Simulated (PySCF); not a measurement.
Parent: `[BH2:1][N:2]([CH3:3])[CH3:4]`, C2H8BN.

Method used: PySCF, PBE0-D3(BJ)/def2-SVP geometry optimisation, gas phase. One conformer each, not checked by frequencies here.

| coordinate of the parent | value |
| --- | --- |
| B1–N2 | 1.391 Å |
| N2–C3 | 1.445 Å |
| N2–C4 | 1.444 Å |
| B1–N2–C3 | 123.2° |
| B1–N2–C4 | 123.2° |
| C3–N2–C4 | 113.6° |

Question: In one relative the bonds that all share with the parent change as follows (parent's numbers): B1–N2 +0.003, N2–C3 0.000, N2–C4 +0.004 Å. Which is it?
A. `[CH3:1][NH:2][BH:3][N:4]([CH3:5])[CH3:6]` with C1–N2–B3–N4 178°
B. `[CH3:1][O:2][CH2:3][BH:4][N:5]([CH3:6])[CH3:7]` with C1–O2–C3–B4 -179°, O2–C3–B4–N5 0°

Answer: B. The changes in all of them (Å):

```tsv
SMILES	B1–N2	N2–C3	N2–C4
COCBN(C)C	+0.003	0.000	+0.004
CNBN(C)C	+0.030	-0.007	-0.008
```

Atoms are paired thus: COCBN(C)C: B1 = B4, N2 = N5, C3 = C6, C4 = C7; CNBN(C)C: B1 = B3, N2 = N4, C3 = C5, C4 = C6.

Timing: 3 timed runs behind this (PBE0-D3(BJ)/def2-SVP geometry optimisation; inputs of 12 to 19 atoms) needed 18 to 82 s of wall time each, on one thread of various Arm Neoverse and Intel Xeon processors. The hosts were shared with other jobs.
